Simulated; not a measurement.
Species: Rb22+. Configuration: [Ne] 3s1 3p3 3d1 (not the ground configuration). All-electron calculation, Dirac Kohn-Sham, PBEsol, spin-unpolarised, spherical densities, finite nucleus; open shells are shared between the two j in proportion to 2j + 1; Fermi nuclear charge, rms radius 4.2036 fm. Program: a radial shooting solver on a logarithmic mesh with Libxc functionals.

Normalised radial functions P(r) = r R(r) (large component), r in bohr:

```
   r/bohr * 3p1/2 (the largest magnitude, 1.69, reaches the edge; | marks zero)
 0.002958                             *
 0.003672                             *
 0.004593                             *
 0.005701                             *
 0.007132                             |*
 0.008852                             |*
  0.01107                             |*
  0.01385                             | *
   0.0172                             |  *
  0.02151                             |   *
   0.0267                             |    *
   0.0334                             |      *
  0.04179                             |         *
  0.05186                             |           *
  0.06489                             |             *
  0.08053                             |               *
   0.1007                             |               *
    0.126                             |            *
   0.1564                             |      *
   0.1957                          *  |
   0.2429                *            |
   0.3039       *                     |
   0.3771  *                          |
   0.4718    *                        |
   0.5903           *                 |
   0.7326                   *         |
   0.9166                         *   |
    1.138                            *|
    1.423                             *
```

3p1/2: eigenvalue -997.71 eV, 1 radial node at r = 0.185 bohr, <r> = 0.429 bohr, 90 % of the charge inside 0.636 bohr.

Run time: the calculation behind this took 0.06 s on one thread (processor not recorded).
